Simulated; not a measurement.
Results of a calculation; reference values are marked as such.
Og, configuration [Rn] 5f14 6d10 7s2 7p4 7d2 (a chosen configuration; the ground configuration is not known). Code: a radial shooting solver on a logarithmic mesh with Libxc functionals. Model: scalar-relativistic Kohn-Sham, PBE, spin-polarised, spherical densities, finite nucleus; open shells are filled with parallel spins first (spin-orbit coupling, left out, can overturn this in heavy ions); Fermi nuclear charge, rms radius 6.14 fm (estimated from 0.836 A^(1/3) + 0.57 fm).

Unscreened Slater integrals over Kohn-Sham orbitals (eV). They are taken over the spin-up orbitals.

integral     value
F0(7d,7d)   4.7748
F2(7d,7d)   2.4369
F4(7d,7d)   1.5815
F0(7d,7p)   5.9939
F2(7d,7p)   2.2813
G1(7d,7p)   1.9511
G3(7d,7p)   1.2311
F0(7d,7s)   6.2092
G2(7d,7s)  0.39565
F0(7d,6d)   6.3212
F2(7d,6d)   1.0289
F4(7d,6d)  0.38388
G0(7d,6d)  0.15283
G2(7d,6d)  0.20339
G4(7d,6d)  0.17279
F0(7p,7p)   9.7259
F2(7p,7p)   5.3494
F0(7p,7s)   11.104
G1(7p,7s)   5.4153
F0(7p,6d)   11.773
F2(7p,6d)   4.1956
G1(7p,6d)   1.6217
G3(7p,6d)   1.3831
F0(7s,7s)   13.802
F0(7s,6d)   15.515
G2(7s,6d)   5.0961
F0(6d,6d)   18.893
F2(6d,6d)   10.220
F4(6d,6d)   6.9681

Derived for the open shells (J is the average intra-shell exchange parameter used in DFT+U). 7p: J = F2/5 = 1.070 eV. 7d: Racah B = F2/49 - 5 F4/441 = 0.03180 eV, C = 35 F4/441 = 0.1255 eV, C/B = 3.95, F4/F2 = 0.649, J = (F2 + F4)/14 = 0.2870 eV.

Timing: the calculation behind this needed 0.4 s (wall time) on one thread (processor not recorded).
